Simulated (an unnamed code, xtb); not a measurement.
## Two structures of C2H2FK

Structure I is a singlet given by its coordinates and structure II is a singlet given by its coordinates. Both are isolated molecules in the gas phase, relaxed with B3LYP/6-31G*.

I (Å):

```xyz
6

C     1.3078   -1.0666    2.2189
C     1.9842   -0.8619    1.1124
F     0.1953   -2.0363    2.2058
K     0.5177   -2.5853   -0.1925
H     1.3192   -0.7022    3.2452
H     2.7791   -0.1238    1.2527
```

Close contacts (Å): C1–C2 1.31, C1–F3 1.48, C1–K4 2.96, C2–K4 2.61, F3–K4 2.48, C1–H5 1.09, C2–H6 1.09.

II (Å):

```xyz
6

C     2.0781   -0.5139    1.6291
C     1.3319   -1.5833    1.3461
F     0.1346   -1.6152    2.2870
K    -0.2266   -3.5645    0.9618
H     1.8473    0.2083    2.4136
H     2.9773   -0.3469    1.0407
```

Close contacts (Å): C1–C2 1.33, C2–F3 1.52, C2–K4 2.55, F3–K4 2.38, C1–H5 1.09, C1–H6 1.09.

Energies in hartree; the thermal terms are from B3LYP/6-31G* harmonic frequencies (ideal gas, rigid rotor, one conformer each, 400 K, 1 atm) and include the zero-point energy:

|  | I | II |
| --- | --- | --- |
| E, CCSD(T)/def2-TZVPP | −776.306420 | −776.301033 |
| zero-point energy | 0.031312 | 0.031138 |
| H(400 K) − E | 0.040208 | 0.040271 |
| G(400 K) − E | −0.009364 | −0.009866 |

Question: Work out ΔE, ΔE₀, ΔH and ΔG for I → II in kJ/mol (1 Eh = 2625.50 kJ/mol) and the equilibrium ratio [II]/[I].

Answer: 1. ΔE = −776.301033 − (−776.306420) = +0.005387 Eh = +14.14 kJ/mol.
2. ΔE₀ = ΔE + ΔZPE = +0.005387 + (−0.000174) Eh = +13.69 kJ/mol.
3. ΔH = ΔE + (+0.000063) Eh = +14.31 kJ/mol.
4. ΔG = ΔE + (−0.000502) Eh = +12.83 kJ/mol, so ΔS = (ΔH − ΔG)/T = +3.7 J/(mol K).
5. kT = 1.2667 mEh, so K = [II]/[I] = exp(−ΔG/kT) = exp(−3.86) ≈ 0.021.

Structure I is favoured at this temperature. An error of 4 kJ/mol in ΔG would change K by a factor of 3.3. Mirror images and further conformers aren't counted.

Other levels gave ΔE = +8.2 (B3LYP/6-31G*); +8.4 (HF/def2-TZVPP); +17.9 (MP2/def2-TZVPP) kJ/mol. The correlated steps freeze 8 core orbitals; the last core shell of K is correlated, in a basis made for valence electrons. Programs: unnamed code.

The unnamed code was a development build.
